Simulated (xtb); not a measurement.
xtb input (GFN1-xTB):

```bash
xtb mol.xyz --gfn 1 --opt tight --chrg 0 --uhf 0
```
mol.xyz:
```
2

Hg    -0.00000000    -0.00000000    -1.87332638
Hg     0.00000000     0.00000000     1.87332638
```

End of the output:

```
         :::::::::::::::::::::::::::::::::::::::::::::::::::::
         ::                     SUMMARY                     ::
         :::::::::::::::::::::::::::::::::::::::::::::::::::::
         :: total energy              -1.845574151525 Eh    ::
         :: gradient norm              0.000000905921 Eh/a0 ::
         :: HOMO-LUMO gap              5.737399643909 eV    ::
Note: The following floating-point exceptions are signalling: IEEE_DIVIDE_BY_ZERO IEEE_DENORMAL
normal termination of xtb
         ::.................................................::
         :: SCC energy                -1.845293032747 Eh    ::
         :: -> electrostatic           0.002504505884 Eh    ::
         :: repulsion energy           0.000182389793 Eh    ::
         :: dispersion energy         -0.000463508571 Eh    ::
         :: halogen bond corr.         0.000000000000 Eh    ::
         :: add. restraining           0.000000000000 Eh    ::
         :: total charge               0.000000000000 e     ::
         :::::::::::::::::::::::::::::::::::::::::::::::::::::

           -------------------------------------------------
          |                Property Printout                |
           -------------------------------------------------

    * Orbital Energies and Occupations

         #    Occupation            Energy/Eh            Energy/eV
      -------------------------------------------------------------
         1        2.0000           -0.5467216             -14.8771
         2        2.0000           -0.4275031             -11.6330 (HOMO)
         3                         -0.2166575              -5.8956 (LUMO)
         4                         -0.2166575              -5.8956
         5                         -0.1762358              -4.7956
         6                         -0.0891473              -2.4258
         7                         -0.0891473              -2.4258
         8                          0.8976021              24.4250
      -------------------------------------------------------------
                  HL-Gap            0.2108456 Eh            5.7374 eV
             Fermi-level           -0.3220803 Eh           -8.7643 eV

  Mulliken/CM5 charges         n(s)   n(p)   n(d)
     1Hg    0.00000  0.00000   1.742  0.258  0.000
     2Hg   -0.00000 -0.00000   1.742  0.258  0.000

Wiberg/Mayer (AO) data.
largest (>0.10) Wiberg bond orders for each atom

 ---------------------------------------------------------------------------
     #   Z sym  total        # sym  WBO       # sym  WBO       # sym  WBO
 ---------------------------------------------------------------------------
     1  80 Hg   0.833 --     2 Hg   0.833
     2  80 Hg   0.833 --     1 Hg   0.833
 ---------------------------------------------------------------------------

Topologies differ in total number of bonds
Writing topology from bond orders to xtbtopo.mol

 dipole moment from electron density (au)
     X       Y       Z
   0.0000   0.0000   0.0000  total (Debye):    0.000

           -------------------------------------------------
          |                Geometry Summary                 |
           -------------------------------------------------

      molecular mass/u    :      401.1983341
   center of mass at/Å    :        0.0000000       0.0000000       0.0000000
  moments of inertia/u·Å² :        0.0000000E+00   0.8799773E+03   0.8799773E+03
rotational constants/cm⁻¹ :             Infinity   0.1915689E-01   0.1915689E-01

optimized geometry written to: xtbopt.xyz

           -------------------------------------------------
          | TOTAL ENERGY               -1.845574151525 Eh   |
          | GRADIENT NORM               0.000000905921 Eh/α |
          | HOMO-LUMO GAP               5.737399643909 eV   |
           -------------------------------------------------

------------------------------------------------------------------------
------------------------------------------------------------------------
 total:
 SCF:
 ANC optimizer:
```
